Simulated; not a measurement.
Os, 76 electrons, occupied as [Kr] 4d10 4f14 5s2 5p5 5d6 6s2 6p1 (not the ground configuration). Method: scalar-relativistic Kohn-Sham, BLYP, spin-polarised, spherical densities, finite nucleus; open shells are filled with parallel spins first (spin-orbit coupling, left out, can overturn this in heavy ions); Fermi nuclear charge, rms radius 5.4126 fm; computed with a radial shooting solver on a logarithmic mesh with Libxc functionals.

Radial electron density D(r) = 4 pi r^2 rho(r):

r (bohr),D(r) (e/bohr),spin D(r)
0.001729,19.33,-0.0000172
0.002013,23.83,-0.0000101
0.002362,29.48,0.00000743
0.002772,36.13,0.0000435
0.003253,43.79,0.000112
0.003817,52.41,0.000236
0.00448,61.79,0.000453
0.005257,71.61,0.000824
0.006169,81.34,0.00144
0.007239,90.30,0.00245
0.008496,97.66,0.00407
0.00997,102.6,0.00660
0.0117,104.6,0.0104
0.01362,103.5,0.0157
0.01598,100.0,0.0236
0.01876,95.67,0.0341
0.02201,92.79,0.0475
0.02583,94.01,0.0631
0.03031,101.0,0.0795
0.03557,113.4,0.0944
0.04174,127.7,0.106
0.04899,138.5,0.114
0.05749,140.5,0.126
0.06746,132.4,0.151
0.07917,119.0,0.205
0.0929,109.6,0.288
0.1082,111.0,0.369
0.1269,121.5,0.398
0.1489,129.6,0.310
0.1748,122.9,0.120
0.2051,100.8,-0.0323
0.2407,77.34,0.0459
0.2825,68.12,0.403
0.3315,74.07,0.801
0.389,81.25,0.859
0.4565,76.50,0.470
0.5357,59.92,0.0202
0.6286,41.12,0.104
0.7377,27.88,0.987
0.8588,21.16,2.28
1.008,17.09,3.49
1.183,13.46,4.00
1.388,9.788,3.73
1.629,6.698,2.98
1.911,4.534,2.13
2.243,3.127,1.40
2.632,2.161,0.885
3.089,1.436,0.559
3.625,0.8887,0.362
4.254,0.5053,0.238
4.992,0.2625,0.150
5.811,0.1288,0.0883
6.819,0.05476,0.0439
8.003,0.02045,0.0183
9.391,0.006497,0.00618
11.02,0.001684,0.00165
12.93,0.0003399,0.000338

D(r) has 4 maxima, at r = 0.0119, 0.0548, 0.153, 0.402 bohr, and minima at 0.0229, 0.0983, 0.282 bohr, inside which lie 1.89, 11.04, 29.90 electrons.

Run time: the calculation behind this needed 0.32 s of wall time on one thread (processor not recorded).
